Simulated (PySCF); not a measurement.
CCl3 (SMILES Cl[C-](Cl)Cl), charge -1, singlet, at a GFN2-xTB geometry; M062X/def2-SV(P) in PySCF.

This input is right and runs as meant.

The PySCF input:
```python
from pyscf import gto, scf, dft

mol = gto.Mole()
mol.atom = '''
C 
Cl 1 1.822483
Cl 1 1.822483 2 104.802122
Cl 1 1.822483 2 104.802122 3 -110.068911
'''
mol.basis = 'def2-sv(p)'
mol.charge = -1
mol.verbose = 4
mol.build()

mf = dft.RKS(mol)
mf.xc = 'm062x'
mf.kernel()
```

It converges to -1418.16590 Eh.

Edit:
```diff
 Cl 1 1.822483
-Cl 1 1.822483 2 104.802122
+Cl 1 104.802122 2 1.822483
 Cl 1 1.822483 2 104.802122 3 -110.068911
```

**Question.** Predict the outcome of the edited job.

**Answer.** Distance and angle are swapped in row 3. The run doesn't converge: `SCF not converged.`.

Edit:
```diff
 mf = dft.RKS(mol)
-mf.xc = 'm062x'
+mf.xc = 'm62x'
 mf.kernel()
```

**Question.** What happens when this is run?

**Answer.** The functional is misspelt as m62x. The program stops before any SCF cycle: `KeyError: "LibXCFunctional: name 'M62X' not found."`.

Edit:
```diff
 Cl 1 1.822483
-Cl 1 1.822483 2 104.802122
+Cl 1 1.822483 1 104.802122
 Cl 1 1.822483 2 104.802122 3 -110.068911
```

**Question.** What happens when this is run?

**Answer.** Row 3 names one atom for both the bond and the angle. The program stops before any SCF cycle: `numpy.linalg.LinAlgError: A singular matrix detected: slice(s) [0] are singular.`.

Edit:
```diff
 mol.basis = 'def2-sv(p)'
-mol.charge = -1
 mol.build()
```

**Question.** Predict the outcome of the edited job.

**Answer.** The charge was left out. The program stops before any SCF cycle: `RuntimeError: Electron number 57 and spin 0 are not consistent`.
